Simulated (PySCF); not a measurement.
## Magnetic susceptibility: `InChI=1S/C5H7FO2/c6-3-1-2-4-8-5-7/h1-2,5H,3-4H2/b2-1+`

Geometry:
```csv
atom,x (Å),y (Å),z (Å)
O1,3.686,-0.242,0.103
C2,2.911,0.651,-0.070
O3,1.594,0.562,-0.074
C4,1.045,-0.740,0.151
C5,-0.446,-0.705,0.118
C6,-1.180,0.375,-0.090
C7,-2.674,0.382,-0.117
F8,-3.201,-0.865,0.102
H9,3.195,1.701,-0.254
H10,1.396,-1.112,1.123
H11,1.429,-1.426,-0.616
H12,-0.913,-1.666,0.282
H13,-0.724,1.339,-0.255
H14,-3.047,0.717,-1.093
H15,-3.077,1.037,0.666
```

Computed with PySCF 2.14.0, GIAO CAM-B3LYP/pcSseg-1 magnetisability, rotational g tensor and spin-rotation constants, non-relativistic, gas phase. Geometry: GFN2-xTB.

(1) What are the magnetisability and the molar susceptibility?

(2) Split it along the inertial axes a, b, c into diamagnetic and paramagnetic parts about the centre of mass, with the quadrupole moment.

(3) And the rotational g tensor?

Answers

(1) Isotropic -994 × 10⁻³⁰ J/T², or -59.9 × 10⁻⁶ cm³/mol; principal values -1178, -946, -859 × 10⁻³⁰ J/T², anisotropy 286 × 10⁻³⁰ J/T² (root of half the summed squared differences of the principal values). The susceptibility is in cgs units.

(2) 
```csv
axis,χ (10⁻⁶ cm³/mol),diamagnetic (10⁻⁶ cm³/mol),paramagnetic (10⁻⁶ cm³/mol),summed x² of all electrons (Å²),quadrupole Θ (D Å)
a,-53.5,-226.5,173.0,377.8,-14.96
b,-55.2,-1657.1,1602.0,40.6,+10.07
c,-71.0,-1774.9,1703.9,12.8,+4.88
```
Anisotropies 2χaa − χbb − χcc = +19.1 and 2χbb − χaa − χcc = +14.2 × 10⁻⁶ cm³/mol. Θ is traceless in Buckingham's convention.

(3) 
```
axis  rotational constant (GHz)        g  nuclear part  electronic part
   a                     9.4760  -0.1129        0.6570          -0.7700
   b                     0.7105  -0.0128        0.5219          -0.5347
   c                     0.6665  -0.0061        0.5273          -0.5335
```
Asymmetric top; isotopes 12C, 19F, 1H, 16O; no vibrational averaging.

Timing: the PySCF run behind this (15 atoms in its input) took 59 s (wall time) on one thread of Arm Neoverse N1, with a peak memory of 0.82 GiB. The host was shared with other jobs, which can slow a run.
